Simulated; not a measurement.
Values are calculated unless marked as measured or tabulated.
The erbium ion Er+, 67 electrons, occupied as [Kr] 4d10 4f12 5s1 5p6 6s1 6p1 (not the ground configuration).

Level of theory: scalar-relativistic Kohn-Sham, PBE, spin-polarised, spherical densities, finite nucleus; open shells are filled with parallel spins first (spin-orbit coupling, left out, can overturn this in heavy ions); Fermi nuclear charge, rms radius 5.2516 fm (a radial shooting solver on a logarithmic mesh with Libxc functionals).

Energy parts (hartree):
| part | energy |
|---|---|
| total | -13082.8339 |
| kinetic | 14180.9180 |
| electron-nucleus | -32072.8151 |
| Hartree | 5086.2637 |
| exchange-correlation | -277.2006 |

Orbitals (lengths in bohr, moments of r in powers of bohr):
orbital  occ.  eigenvalue (hartree)      <r>
1s up       1             -2108.558  0.02037
1s down     1             -2108.553  0.02037
2s up       1             -354.6761  0.08647
2s down     1             -354.6723  0.08647
2p up       3             -313.7981  0.07672
2p down     3             -313.7944  0.07672
3s up       1             -79.87121   0.2254
3s down     1             -79.83712   0.2253
3p up       3             -67.43207   0.2245
3p down     3             -67.39791   0.2245
3d up       5             -51.85009   0.2038
3d down     5             -51.82332   0.2037
4s up       1             -16.19747   0.5084
4s down     1             -16.12602   0.5084
4p up       3             -12.10833   0.5394
4p down     3             -12.03710   0.5393
4d up       5              -6.62834   0.5843
4d down     5              -6.55543   0.5840
4f up       7              -0.66148   0.7955
4f down     5              -0.58566   0.8008
5s up       1              -2.44227    1.236
5s down     0              -2.36800    1.242
5p up       3              -1.47575    1.449
5p down     3              -1.41220    1.460
6s up       1              -0.44123    3.324
6s down     0              -0.38365    3.256
6p up       1              -0.27974    4.146

The highest occupied level is 6p up at -7.612 eV. The configuration is held as typed, so some empty levels lie below it. Spin moment in Bohr magnetons: 5. The spin density at the nucleus is 485.7 e/bohr^3 (1s 1.5, 2s 0.1, 3s -6.0, 4s 1.6, 5s 436.7, 6s 51.8).

The calculation behind this took 0.39 s on one thread (processor not recorded).
